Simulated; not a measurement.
Species: Bh2+. Configuration: [Rn] 5f14 6d4 7s0.75 6f0.25 (fractional occupations, a model configuration).

Method: scalar-relativistic Kohn-Sham, r2SCAN, spin-polarised, spherical densities, finite nucleus; open shells are filled with parallel spins first (spin-orbit coupling, left out, can overturn this in heavy ions); meta-GGA in the generalised Kohn-Sham scheme; Fermi nuclear charge, rms radius 5.97 fm (estimated from 0.836 A^(1/3) + 0.57 fm); computed with a radial shooting solver on a logarithmic mesh with Libxc functionals.

Energy parts (eV):
part                       energy
total                 -1128837.44
kinetic                1439871.75
electron-nucleus      -2957930.17
Hartree                 406215.28
exchange-correlation    -16994.30

Orbitals (lengths in bohr, moments of r in powers of bohr; r(max) is where P^2 peaks):
orbital,occ.,eigenvalue (eV),<r^4>,<r>,r(max)
1s up,1,-170056.9,8.311e-08,0.01069,0.005937
1s down,1,-170056.9,8.311e-08,0.01069,0.005937
2s up,1,-33913.99,0.00001044,0.04482,0.03746
2s down,1,-33913.82,0.00001044,0.04482,0.03746
2p up,3,-26285.06,0.00001161,0.04411,0.03389
2p down,3,-26284.91,0.00001161,0.04411,0.03389
3s up,1,-8998.941,0.0003685,0.1164,0.1076
3s down,1,-8998.925,0.0003685,0.1164,0.1076
3p up,3,-6943.393,0.0005120,0.1246,0.1146
3p down,3,-6943.372,0.0005120,0.1246,0.1146
3d up,5,-5566.692,0.0004085,0.1146,0.09472
3d down,5,-5566.602,0.0004085,0.1146,0.09472
4s up,1,-2520.907,0.006953,0.2488,0.2385
4s down,1,-2520.798,0.006953,0.2488,0.2385
4p up,3,-1852.913,0.01072,0.2754,0.2629
4p down,3,-1852.834,0.01072,0.2754,0.2629
4d up,5,-1325.927,0.01310,0.2845,0.2655
4d down,5,-1325.816,0.01310,0.2845,0.2655
4f up,7,-818.7062,0.01242,0.2720,0.2254
4f down,7,-818.5935,0.01242,0.2720,0.2254
5s up,1,-634.1464,0.1069,0.4983,0.4802
5s down,1,-633.8149,0.1070,0.4984,0.4802
5p up,3,-416.8288,0.1880,0.5704,0.5435
5p down,3,-416.5671,0.1882,0.5706,0.5436
5d up,5,-229.3292,0.3389,0.6494,0.6001
5d down,5,-229.1104,0.3379,0.6493,0.6002
5f up,7,-56.9102,1.222,0.8319,0.6849
5f down,7,-56.3319,1.135,0.8237,0.6843
6s up,1,-119.4313,2.244,1.060,0.9792
6s down,1,-118.3750,2.141,1.050,0.9762
6p up,3,-65.6417,5.904,1.335,1.193
6p down,3,-63.0398,5.366,1.308,1.181
6d up,4,-24.1764,29.73,1.938,1.617
6d down,0,-19.6595,30.72,1.922,1.569
6f up,0.25,-5.2916,2593,5.954,5.251
7s up,0.75,-25.0290,70.26,2.506,2.275
7s down,0,-19.9323,86.11,2.611,2.311
7p up,0,-14.4747,245.7,3.389,3.010
7d up,0,-7.1951,1847,5.673,5.128

The highest occupied level is 6f up at -5.292 eV. The configuration is held as typed, so some empty levels lie below it. Spin moment in Bohr magnetons: 5. The spin density at the nucleus is 782.9 e/bohr^3 (1s 4.0, 2s -10.8, 3s 6.9, 4s 12.8, 5s 2.5, 6s -177.8, 7s 945.2). The density falls to 0.001 e/bohr^3 at r = 4.00 bohr. Summed over all electrons, <r^2> = 68.72 bohr^2, which gives a Langevin (diamagnetic) susceptibility term of -54.4 x 10^-6 cm^3/mol. The electron density at the nucleus is 2.566e+07 e/bohr^3 (large components only).

Timing: the run behind this took 0.38 s (wall time) on one thread (processor not recorded).
